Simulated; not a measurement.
A run on `C1CC[C@H]2CCCC[C@@H]2C1` with other settings.

```yaml
crystal:
  periodic: [false, false, false]
  atoms:
    - {symbol: C, position_ang: [-1.189257, -3.069842, 0.139403]}
    - {symbol: C, position_ang: [-2.467833, -2.028079, -0.808919]}
    - {symbol: C, position_ang: [-2.390099, -0.201684, -0.285362]}
    - {symbol: C, position_ang: [-0.641205, 0.522891, -0.479059]}
    - {symbol: C, position_ang: [-0.560236, 2.349113, 0.049633]}
    - {symbol: C, position_ang: [1.189246, 3.069837, -0.139431]}
    - {symbol: C, position_ang: [2.467847, 2.028089, 0.808874]}
    - {symbol: C, position_ang: [2.390090, 0.201678, 0.285372]}
    - {symbol: C, position_ang: [0.641193, -0.522888, 0.479087]}
    - {symbol: C, position_ang: [0.560230, -2.349115, -0.049595]}
    - {symbol: H, position_ang: [-1.218259, -4.367993, -0.290505]}
    - {symbol: H, position_ang: [-1.524909, -3.092588, 1.469196]}
    - {symbol: H, position_ang: [-2.215409, -2.121354, -2.153951]}
    - {symbol: H, position_ang: [-3.727039, -2.525681, -0.614881]}
    - {symbol: H, position_ang: [-2.770607, -0.088387, 1.028965]}
    - {symbol: H, position_ang: [-3.281921, 0.542213, -1.010598]}
    - {symbol: H, position_ang: [-0.301596, 0.454372, -1.812388]}
    - {symbol: H, position_ang: [-1.460391, 3.081406, -0.677117]}
    - {symbol: H, position_ang: [-0.952852, 2.445511, 1.361744]}
    - {symbol: H, position_ang: [1.218265, 4.367996, 0.290451]}
    - {symbol: H, position_ang: [1.524858, 3.092555, -1.469234]}
    - {symbol: H, position_ang: [3.727049, 2.525675, 0.614773]}
    - {symbol: H, position_ang: [2.215477, 2.121405, 2.153913]}
    - {symbol: H, position_ang: [2.770600, 0.088337, -1.028950]}
    - {symbol: H, position_ang: [3.281908, -0.542203, 1.010630]}
    - {symbol: H, position_ang: [0.301591, -0.454360, 1.812418]}
    - {symbol: H, position_ang: [1.460354, -3.081405, 0.677195]}
    - {symbol: H, position_ang: [0.952902, -2.445524, -1.361689]}
basis:
  gaussian: {orbitals: "6-31++G**"}
hamiltonian: {xc: {name: revPBE0}, dispersion: d3bj}
```

```sh
$ dft run in.yaml --threads 4 --pin off --events-out ev --progress --plain --max-ram 66560MiB --backend cuda --devices 0, --max-vram 37GiB
```

Output, abridged:

```
Functional definition: revPBE0
  name "revPBE0"
  cite "Zhang & Yang, Phys. Rev. Lett. 80, 890 (1998) doi:10.1103/PhysRevLett.80.890"
  cite "Adamo & Barone, J. Chem. Phys. 110, 6158 (1999) doi:10.1063/1.478522"
  cite "Perdew, Burke & Ernzerhof, Phys. Rev. Lett. 77, 3865 (1996) doi:10.1103/PhysRevLett.77.3865"
  parameter a = 0.25
  parameter kappa = 1.245
  parameter beta = 0.06672455060314922
  exchange = (1 - a)*pbe_x(kappa = kappa, mu = beta*pi^2/3) + a*exact_x
  correlation = pbe_c(beta = beta)
3158 factors; their error is unknown
mean field evaluation 1: about -10622.3737 eV, gradient 6.3e1 eV
mean field evaluation 2: about -10602.4731 eV, gradient 1.0e2 eV
mean field evaluation 4: about -10634.5027 eV, gradient 7.1e0 eV
mean field evaluation 8: about -10634.6512 eV, gradient 1.3e-1 eV
mean field evaluation 16: about -10634.4073 eV, gradient 7.9e-5 eV
mean field -10634.40730018 eV, -390.8072600214 hartree, gradient 7.9e-5 eV, S^2 0.000000; 0 other end points of the search recorded, 0 dependent functions left out
reference -10634.40744993 eV, -390.8072655246 hartree; 39, 39 occupied and 259, 259 virtual orbitals, 3158 factors
Total energy: -10635.97481287 eV, -390.8648650504 hartree
```

Run time 4.3 s (4 threads of an AMD EPYC 7R13 on a shared host and a share of an NVIDIA H100 80 GB); peak host memory 1.4 GiB.
